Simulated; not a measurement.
Values are calculated unless marked as measured or tabulated.
Task: Coulomb parameter of the 5f shell of the nobelium ion No+ in the model configuration [Rn] 5f13.5 7s1.5, as a second difference U = [E(n + 0.5) + E(n - 0.5) - 2 E(n)] / (0.5)^2 with all orbitals relaxed. "Bare": the charge of the atom changes with n. "Screened": the 7s shell takes up the change at fixed total charge, which measures U(5f,5f) + U(7s,7s) - 2 U(5f,7s). Level of theory: scalar-relativistic Kohn-Sham, PBE, spin-unpolarised, spherical densities, finite nucleus; Fermi nuclear charge, rms radius 5.9 fm (estimated from 0.836 A^(1/3) + 0.57 fm) (a radial shooting solver on a logarithmic mesh with Libxc functionals). Estimate both.

Result: U(bare) = 14.070 eV, U(screened by 7s) = 4.771 eV, against the Slater integral F0(5f,5f) = 24.126 eV with frozen orbitals.

Cost: 5 timed runs behind this took 0.14 to 0.15 s of wall time each (median 0.15 s), on one thread (processor not recorded).
